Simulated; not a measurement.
All-electron atom: the rhenium ion Re+ in [Xe] 4f14 5d3 6s1 6p2 (not the ground configuration).

Method: scalar-relativistic Kohn-Sham, Wu-Cohen GGA, spin-polarised, spherical densities, finite nucleus; open shells are filled with parallel spins first (spin-orbit coupling, left out, can overturn this in heavy ions); Fermi nuclear charge, rms radius 5.3698 fm; computed with a radial shooting solver on a logarithmic mesh with Libxc functionals.

Energy parts (eV):
total: -454090.33
kinetic: 501597.92
electron-nucleus: -1122740.22
Hartree: 175997.18
exchange-correlation: -8945.21

Orbitals (lengths in bohr, moments of r in powers of bohr; <r^-3> diverges for s and p1/2; r(max) is where P^2 peaks):
| orbital | occ. | eigenvalue (eV) | r(max) | <r^-3> |
|---|---|---|---|---|
| 1s up | 1 | -71646.72 | 0.01124 | - |
| 1s down | 1 | -71646.67 | 0.01124 | - |
| 2s up | 1 | -12436.78 | 0.06454 | - |
| 2s down | 1 | -12436.59 | 0.06454 | - |
| 2p up | 3 | -10859.79 | 0.05302 | 20800 |
| 2p down | 3 | -10859.62 | 0.05302 | 20800 |
| 3s up | 1 | -2891.964 | 0.1820 | - |
| 3s down | 1 | -2891.881 | 0.1820 | - |
| 3p up | 3 | -2426.713 | 0.1803 | 4663 |
| 3p down | 3 | -2426.621 | 0.1803 | 4663 |
| 3d up | 5 | -1898.071 | 0.1468 | 595.4 |
| 3d down | 5 | -1897.928 | 0.1469 | 595.4 |
| 4s up | 1 | -616.5024 | 0.4126 | - |
| 4s down | 1 | -616.2882 | 0.4126 | - |
| 4p up | 3 | -463.8198 | 0.4330 | 1091 |
| 4p down | 3 | -463.6070 | 0.4330 | 1091 |
| 4d up | 5 | -271.9889 | 0.4432 | 119.7 |
| 4d down | 5 | -271.7330 | 0.4432 | 119.7 |
| 5s up | 1 | -102.3576 | 0.9374 | - |
| 5s down | 1 | -100.6492 | 0.9343 | - |
| 5p up | 3 | -63.9068 | 1.058 | 166.2 |
| 5p down | 3 | -61.7028 | 1.052 | 170.6 |
| 4f up | 7 | -59.1126 | 0.4167 | 20.94 |
| 4f down | 7 | -58.6637 | 0.4165 | 21.07 |
| 5d up | 3 | -20.4836 | 1.374 | 9.864 |
| 6s up | 1 | -17.4903 | 2.342 | - |
| 5d down | 0 | -17.3360 | 1.352 | 10.49 |
| 6p up | 2 | -10.3083 | 2.906 | 19.57 |
| 7s up | 0 | -4.4087 | 5.770 | - |

The highest occupied level is 6p up at -10.308 eV. The configuration is held as typed, so some empty levels lie below it. Summed over all electrons, <r^2> = 65.66 bohr^2, which gives a Langevin (diamagnetic) susceptibility term of -52 x 10^-6 cm^3/mol. The spin density at the nucleus is 119.3 e/bohr^3 (1s 0.0, 2s -1.0, 3s 0.3, 4s 1.1, 5s -16.1, 6s 135.0). The density falls to 0.001 e/bohr^3 at r = 4.75 bohr.

Timing: the calculation behind this took 0.25 s of wall time on one thread (processor not recorded).
